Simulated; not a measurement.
Trial structure: [Al(OSiH3)2]+, ligands placed rigidly round Al1: bent 120.

```xyz
11

Al     0.0035    -0.0115    -1.4386
O      1.3999    -0.0115    -0.6324
Si     2.9186     0.0243     0.2459
H      3.5699    -1.1717    -0.2782
H      2.4287    -0.0423     1.6169
H      3.4655     1.3051    -0.1887
O     -1.3907    -0.0115    -0.6337
Si    -2.9173    -0.0195     0.2267
H     -3.0776     1.4085     0.4995
H     -2.6089    -0.8715     1.3743
H     -3.7917    -0.5985    -0.7918
```
Charge +1, spin multiplicity 1.

Level of theory: PBE/def2-TZVP, restricted.

After 18 energy evaluations the energy has fallen by 25.2 kcal/mol and the intended bonds are there, in a shape that is linear. The end point (D3): very flat minimum (lowest mode 5 cm⁻¹; its symmetry is not resolved).

Final geometry:
```xyz
11

Al     0.0000     0.0002    -0.0026
O      1.6207     0.0126     0.0047
Si     3.3349     0.0252     0.0143
H      3.7501    -1.1774    -0.7521
H      3.7294    -0.0348     1.4450
H      3.7313     1.2967    -0.6432
O     -1.6207    -0.0123    -0.0095
Si    -3.3350    -0.0253    -0.0135
H     -3.7481     1.3921     0.1489
H     -3.7332    -0.8800     1.1341
H     -3.7296    -0.5971    -1.3263
```

Bonds are judged by distance (1.2 times the sum of covalent radii, 1.32 for bridging hydrogen, 1.5 where pieces are held stiffly; atoms across a flat four-ring of two O, N, S or halogen bridges, and doubly bridged s-block atoms, are not joined).
